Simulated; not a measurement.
Reaction (hydrogenolysis of a C–Si bond): `OC(O)(F)[SiH3]` + H₂ → `OC(O)F` + SiH₄

Calculated with an electronic-structure code (gas phase, PBE0-D4/def2-TZVP geometries, no zero-point term in ΔE). CCSD(T)/CBS is the MP2 limit (def2-TZVPP, def2-QZVPP) plus CCSD(T) − MP2 in def2-TZVPP, frozen cores. This one scheme is used for every species. Each species was taken in one conformer, which may not be the lowest.

| species | HF/def2-TZVPP energy (Eh) |
| --- | --- |
| `OC(O)(F)[SiH3]` | -579.00712 |
| H₂ | -1.13290 |
| `OC(O)F` | -288.91519 |
| SiH₄ | -291.25838 |

Task: Work out ΔE.

Result: ΔE = (-288.91519) + (-291.25838) − (-579.00712) − (-1.13290) = -0.03355 Eh = -88.1 kJ/mol. CCSD(T)/CBS gives -53.9 kJ/mol.

Largest T1 diagnostic among the species: 0.013.

The D4 term adds +10.3 kJ/mol with B3LYP and +5.5 kJ/mol with PBE0; it sums over pairs of atoms, weighted by their polarisabilities, and B3LYP, whose exchange is more repulsive, gets the larger term. From PBE to PBE0 (25 % exact exchange), in def2-TZVPP and without D4, ΔE moves by −8.4 kJ/mol.

B3LYP here is the variant with VWN-RPA as its local correlation; programs differ in this.

Wall-clock times of runs on species here (2 to 10 atoms): PBE0-D4/def2-TZVPP single point (4 runs), 0.05 to 2.2 s each; CCSD(T)/def2-TZVPP single point (4 runs), 0.1 s to 1.8 min each. They ran on 2 to 4 threads of Arm Neoverse V1 or Arm Neoverse V2 (where recorded). Some hosts were shared with other jobs. The program was a development build.
